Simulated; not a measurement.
Consider the formal hydrolysis of the Si–B bond: `CB[SiH2]S` + H₂O → `O[SiH2]S` + `BC`.

Isolated molecules relaxed with PBE0-D4/def2-TZVP; ΔE leaves out vibrations. CCSD(T)/CBS adds triple-zeta CCSD(T) − MP2 to the extrapolated MP2 energy (def2 sets, frozen cores). This one scheme is used for every species. Functionals use def2-TZVPP. B3LYP here is the variant with VWN-RPA as its local correlation; programs differ in this. One conformer a species, not always the lowest.

Task: Is it downhill or uphill in electronic energy at CCSD(T)/CBS, and by how much? (Estimate.)

Result: Computed: Downhill: ΔE = -1.15 eV.

Task: What do these levels give: r2SCAN0-D4, ωB97M-V, B3LYP, LC-ωPBE, SCS-MP2/def2-TZVPP, CCSD/def2-TZVPP? (Estimate.)

Result: Computed: r2SCAN0-D4 -1.18, ωB97M-V -1.22, B3LYP -1.25, LC-ωPBE -1.15, SCS-MP2/def2-TZVPP -1.28, CCSD/def2-TZVPP -1.20 eV.

Task: What do rigid-rotor, harmonic-oscillator terms from PBE0-D4/def2-TZVP frequencies (298.15 K, 1 bar) make of the CCSD(T)/CBS value? (An estimate is asked.)

Result: The calculation gave: ΔZPE = +0.01 eV, ΔH = -1.18 eV, ΔS = 0 J/(mol·K), ΔG = -1.18 eV.

Largest T1 diagnostic among the species: 0.011.

Leaving LDA and LC-ωPBE aside and taking each functional with its dispersion term where it has one, the values, not all of them listed here, spread over 0.30 eV, from B2PLYP to revPBE-D4. At CCSD(T), def2-SVP lies +0.07 eV from the extrapolated value and def2-TZVPP −0.02 eV.

Wall times of runs on species here (3 to 11 atoms): CCSD(T)/def2-SVP single point (4 runs), 0.15 to 3.4 s each; PBE0-D4/def2-TZVPP single point (4 runs), 0.2 to 4.7 s each; wB97M-V/def2-TZVPP single point (4 runs), 0.55 to 17 s each; PBE0-D4/def2-TZVP vibrational analysis (4 runs), 0.8 s to 2.7 min each. They ran on 2 threads of AMD EPYC 7571 or Arm Neoverse V2 (where recorded). Some hosts were shared, and the program was a development build.
